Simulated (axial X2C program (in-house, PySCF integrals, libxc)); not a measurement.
**FlS: a run with one poor setting**

Calculated with an in-house relativistic program for diatomic molecules. Two-component (2c) means X2C with spin–orbit coupling and atomic mean-field two-electron Coulomb and Gaunt terms. Basis: Fl dyall-v2z [12s14p11d7f], S dyall-v2z [6s7p1d] (cores contracted in-house); Gaussian nuclei, density fitting, unrestricted open shells. Masses: Fl 289 u (mass number), S 31.972 u.

One setting of this run was spoiled on purpose, so its numbers are not properties of FlS. Level: PBE0, two-component; state Ω = 0 (closed shell).

| R (Å) | E − E(lowest point) (eV) | SCF iterations |
| --- | --- | --- |
| 2.141 | 0.9282 | 11 |
| 2.240 | 0.3732 | 10 |
| 2.313 | 0.1450 | 11 |
| 2.387 | 0.0309 | 11 |
| 2.461 | 0.0000 | 5 |
| 2.547 | 0.0391 | 10 |
| 2.633 | 0.1355 | 10 |
| 2.744 | 0.3126 | 11 |
| 2.879 | 0.5645 | 11 |
| 3.076 | 0.9147 | 11 |

Fit: Re 2.458 Å, ωe 324.7 cm⁻¹, residual 0.6 microhartree, De 1.10 eV.

Output at the reference distance:

```
two-component X2C + atomic mean field  PBE0
basis functions 190  fitting functions 1013  grid points 300
iter        total energy     max residual
   1     -50039.844803171     2.46e-05
   2     -50039.844803125     4.40e-05
   3     -50039.844803186     1.01e-05
   4     -50039.844803189     1.45e-06
   5     -50039.844803189     9.52e-07
converged
one-electron -67806.96609120  Coulomb 18217.64213104  exact exchange -189.57949215  xc functional -586.49708517  nuclear repulsion 392.20610838  atomic mean-field constant -66.65037409
```

Question: Which setting was spoiled?
A. too few iterations allowed
B. integration grid too coarse
C. virtual space cut too low
D. density fitting set too sparse
E. an excited determinant was followed

Answer: B. Integration grid too coarse: 30 radial and 6 angular points an atom against the usual 100 and 30 (atoms up to Ar take three quarters of the radial points).

Of two timed runs behind this (inputs of 2 atoms), the shorter needed 6.4 s of wall time and the longer 39 s, on one thread of Arm Neoverse N1. The hosts were shared with other jobs, which can slow a run.
